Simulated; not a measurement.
All-electron atom: Ac in [Rn] 7s2 7p1 (not the ground configuration). Calculated with a radial shooting solver on a logarithmic mesh with Libxc functionals: Dirac Kohn-Sham, PBE, spin-unpolarised, spherical densities, point nucleus; open shells are shared between the two j in proportion to 2j + 1.

Spin-orbit splittings of the eigenvalues, e(l+1/2) - e(l-1/2), with zeta = 2 splitting/(2l+1) and mean radii in bohr:

[
 {"shell": "2p", "occ.": "6", "splitting (eV)": "3251", "zeta (eV)": "2168", "<r> j=l-1/2": "0.04832", "<r> j=l+1/2": "0.05815"},
 {"shell": "3p", "occ.": "6", "splitting (eV)": "742.5", "zeta (eV)": "495.0", "<r> j=l-1/2": "0.1455", "<r> j=l+1/2": "0.1632"},
 {"shell": "3d", "occ.": "10", "splitting (eV)": "153.1", "zeta (eV)": "61.23", "<r> j=l-1/2": "0.1410", "<r> j=l+1/2": "0.1463"},
 {"shell": "4p", "occ.": "6", "splitting (eV)": "190.2", "zeta (eV)": "126.8", "<r> j=l-1/2": "0.3365", "<r> j=l+1/2": "0.3724"},
 {"shell": "4d", "occ.": "10", "splitting (eV)": "35.24", "zeta (eV)": "14.09", "<r> j=l-1/2": "0.3710", "<r> j=l+1/2": "0.3819"},
 {"shell": "4f", "occ.": "14", "splitting (eV)": "8.874", "zeta (eV)": "2.535", "<r> j=l-1/2": "0.3761", "<r> j=l+1/2": "0.3817"},
 {"shell": "5p", "occ.": "6", "splitting (eV)": "42.64", "zeta (eV)": "28.43", "<r> j=l-1/2": "0.7480", "<r> j=l+1/2": "0.8281"},
 {"shell": "5d", "occ.": "10", "splitting (eV)": "6.169", "zeta (eV)": "2.468", "<r> j=l-1/2": "0.9450", "<r> j=l+1/2": "0.9745"},
 {"shell": "6p", "occ.": "6", "splitting (eV)": "6.819", "zeta (eV)": "4.546", "<r> j=l-1/2": "1.799", "<r> j=l+1/2": "2.029"},
 {"shell": "7p", "occ.": "1", "splitting (eV)": "0.6178", "zeta (eV)": "0.4119", "<r> j=l-1/2": "5.274", "<r> j=l+1/2": "5.984"}
]

Run time: the run behind this took 0.23 s (wall time) on one thread (processor not recorded).
